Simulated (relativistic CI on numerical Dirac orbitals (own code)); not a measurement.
**Ac XV: q coefficients and field-shift factors**

Computed by Dirac-Coulomb-Breit CI, separate exchange-only KLI orbitals for each configuration, derivatives by finite differences, unscaled Slater integrals, QED left out (own radial code, finite nucleus).

Configurations in the expansion (outside the closed core [Kr] 4d10 4f14): 5s²5p⁶5d⁷, 5s²5p⁶5d⁶5f, 5s²5p⁵5d⁸, 5s²5p⁶5d⁶6s, 5s²5p⁴5d⁹, 5s²5p⁶5d⁵6s², 5s5p⁶5d⁸, 5s²5p⁶5d⁶6d. Levels of other configurations are missing.

With x = (α/α₀)² − 1 an excitation energy changes as ω = ω₀ + qx; K = 2q/ω₀ is the relative enhancement. Terms are leading LS components, so labels can repeat. The field-shift factor is F = δν/δ⟨r²⟩ for the transition from the lowest level.

Lowest level 5s²5p⁶5d⁷ ⁴F9/2.

| Level | ω₀ (cm⁻¹) | q (cm⁻¹) | K | F (GHz/fm²) |
| --- | --- | --- | --- | --- |
| 5s²5p⁶5d⁷ ²P3/2 | 17781 | -809.4 | -0.091 | -0.00707 |
| 5s²5p⁶5d⁷ ²D5/2 | 26398 | 4345 | 0.329 | 1.55 |
| 5s²5p⁶5d⁷ ⁴F7/2 | 49609 | 54250 | 2.19 | 5.85 |
| 5s²5p⁶5d⁷ ⁴F3/2 | 63468 | 54700 | 1.72 | 6.96 |
| 5s²5p⁶5d⁷ ²G9/2 | 64558 | 51050 | 1.58 | 5.84 |
| 5s²5p⁶5d⁷ ⁴P5/2 | 66479 | 56250 | 1.69 | 7.38 |
| 5s²5p⁶5d⁷ ⁴P1/2 | 70057 | 53420 | 1.53 | 5.93 |
| 5s²5p⁶5d⁷ ²H11/2 | 79102 | 52350 | 1.32 | 6.3 |
| 5s²5p⁶5d⁷ ²G7/2 | 84619 | 56740 | 1.34 | 7.46 |
| 5s²5p⁶5d⁷ ²F5/2 | 94426 | 49440 | 1.05 | 7.75 |
| 5s²5p⁶5d⁷ ⁴F5/2 | 113810 | 104700 | 1.84 | 12 |
| 5s²5p⁶5d⁷ ²D3/2 | 114037 | 88190 | 1.55 | 11.5 |
| 5s²5p⁶5d⁷ ²D3/2 | 122500 | 75360 | 1.23 | 9.83 |

At this charge energies of transitions that change n are usually good to better than 1 %, and those within a shell (Δn = 0) to a few per cent. Terms inside the open d or f shell come out 10 to 20 % too wide with unscaled integrals. Levels and lines within the n = 5 or 6 shells can be off by up to 10 % or somewhat more, and those that change n by about 2 %, since core polarisation is missing.
